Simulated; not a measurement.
`Sc1cc2sc(-c3cc4sc(-c5cc6sc(S)cc6s5)cc4s3)cc2s1`. Total charge 0; singlet. Geometry PBE-D4/def2-SVP; atoms count from 1.

```xyz
34

S     7.4089    4.4243   -5.3353
C     6.1807    3.5748   -4.4003
C     5.7328    3.9127   -3.1281
C     4.6486    3.0884   -2.7267
S     3.6716    2.9565   -1.2906
C     2.7662    1.6010   -1.9782
C     1.7067    0.9896   -1.2154
C     1.2080    1.3644    0.0340
C     0.1583    0.5147    0.4559
S    -0.8670    0.4288    1.8607
C    -1.7079   -0.9884    1.2144
C    -2.7672   -1.5998    1.9773
C    -3.2169   -1.2692    3.2564
C    -4.2731   -2.1157    3.6774
S    -5.2497   -2.2519    5.1130
C    -6.1791   -3.5758    4.4016
S    -7.4057   -4.4265    5.3375
C    -5.7306   -3.9146    3.1299
C    -4.6477   -3.0890    2.7274
S    -3.6707   -2.9574    1.2912
C    -1.2092   -1.3632   -0.0350
C    -0.1597   -0.5134   -0.4571
S     0.8657   -0.4275   -1.8618
C     3.2152    1.2712   -3.2576
C     4.2724    2.1168   -3.6778
S     5.2492    2.2533   -5.1134
H     8.3023    3.3934   -5.4339
H     6.1870    4.7105   -2.5276
H     1.5955    2.2229    0.5981
H    -2.7799   -0.4567    3.8515
H    -8.3021   -3.3978    5.4340
H    -6.1836   -4.7142    2.5309
H    -1.5964   -2.2218   -0.5992
H     2.7775    0.4594   -3.8532
```

Single mean-field runs in def2-TZVP are fitted with def2-universal-jkfit.

(1) Estimate the Mulliken populations of the heavy atoms from the PBE0/def2-TZVP orbitals of the program.

(2) And the Mayer bond orders between heavy atoms (over 0.3)?

Answers

(1) 
```json
{"atom": "S1", "charge (e)": "-0.19"}
{"atom": "C2", "charge (e)": "0.02"}
{"atom": "C3", "charge (e)": "-0.30"}
{"atom": "C4", "charge (e)": "0.07"}
{"atom": "S5", "charge (e)": "0.01"}
{"atom": "C6", "charge (e)": "0.10"}
{"atom": "C7", "charge (e)": "0.13"}
{"atom": "C8", "charge (e)": "-0.37"}
{"atom": "C9", "charge (e)": "0.11"}
{"atom": "S10", "charge (e)": "0.01"}
{"atom": "C11", "charge (e)": "0.13"}
{"atom": "C12", "charge (e)": "0.10"}
{"atom": "C13", "charge (e)": "-0.33"}
{"atom": "C14", "charge (e)": "0.09"}
{"atom": "S15", "charge (e)": "0.05"}
{"atom": "C16", "charge (e)": "0.02"}
{"atom": "S17", "charge (e)": "-0.19"}
{"atom": "C18", "charge (e)": "-0.30"}
{"atom": "C19", "charge (e)": "0.07"}
{"atom": "S20", "charge (e)": "0.01"}
{"atom": "C21", "charge (e)": "-0.37"}
{"atom": "C22", "charge (e)": "0.11"}
{"atom": "S23", "charge (e)": "0.01"}
{"atom": "C24", "charge (e)": "-0.33"}
{"atom": "C25", "charge (e)": "0.09"}
{"atom": "S26", "charge (e)": "0.05"}
```
Mulliken values depend strongly on the basis.

(2) S1–C2 1.07 (1.76 Å); C2–C3 1.61 (1.39 Å); C2–S26 1.18 (1.77 Å); C3–C4 1.20 (1.42 Å); C4–S5 1.22 (1.74 Å); C4–C25 1.37 (1.41 Å); S5–C6 1.24 (1.77 Å); C6–C7 0.98 (1.44 Å); C6–C24 1.49 (1.40 Å); C7–C8 1.49 (1.40 Å); C7–S23 1.23 (1.77 Å); C8–C9 1.25 (1.41 Å); C9–S10 1.22 (1.74 Å); C9–C22 1.33 (1.41 Å); S10–C11 1.23 (1.77 Å); C11–C12 0.98 (1.44 Å); C11–C21 1.49 (1.40 Å); C12–C13 1.49 (1.40 Å); C12–S20 1.24 (1.77 Å); C13–C14 1.25 (1.42 Å); C14–S15 1.22 (1.74 Å); C14–C19 1.37 (1.41 Å); S15–C16 1.18 (1.77 Å); C16–S17 1.07 (1.76 Å); C16–C18 1.61 (1.39 Å); C18–C19 1.20 (1.42 Å); C19–S20 1.22 (1.74 Å); C21–C22 1.25 (1.41 Å); C22–S23 1.22 (1.74 Å); C24–C25 1.25 (1.42 Å); C25–S26 1.22 (1.74 Å).
